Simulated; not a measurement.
A geometry optimisation was started from the structure below. GeH3(tBu), start shape: square planar, trans C/H, H/H.

```xyz
17

Ge    -0.0002     1.8671    -0.0001
C     -0.0002    -0.1384    -0.0001
C      0.0559    -0.6406     1.4385
C      1.2179    -0.6408    -0.7675
C     -1.2740    -0.6409    -0.6709
H     -1.5005     1.8671    -0.0001
H     -0.0002     3.3675    -0.0001
H      1.5007     1.8671    -0.0001
H      0.0409    -1.7302     1.4669
H      0.9666    -0.2984     1.9283
H     -0.7980    -0.2728     2.0081
H      2.1372    -0.2758    -0.3106
H      1.1887    -0.2967    -1.8007
H      1.2483    -1.7302    -0.7713
H     -1.3439    -0.2654    -1.6918
H     -2.1526    -0.3080    -0.1209
H     -1.2866    -1.7305    -0.7078
```
Charge 0, spin multiplicity 1.

Question: Does this structure survive relaxation with PBE0/def2-TZVP, restricted, and what comes out?

Answer: After 15 energy evaluations the energy has fallen by 99.1 kcal/mol and the intended bonds are there, in a shape that is tetrahedral. The end point (C3v): minimum.

Final distances Ge1–C2 1.982 Å, Ge1–H6 1.542 Å, Ge1–H7 1.542 Å, Ge1–H8 1.542 Å; angles at Ge1 109, 109, 109, 110, 110, 110°.

The multiplicity was held at 1; other spin states were not compared, but a saturated closed-shell germane like this has a singlet ground state. Bonds are judged by distance (1.2 times the sum of covalent radii, 1.32 for bridging hydrogen, 1.5 where pieces are held stiffly; atoms across a flat four-ring of two O, N, S or halogen bridges, and doubly bridged s-block atoms, are not joined).
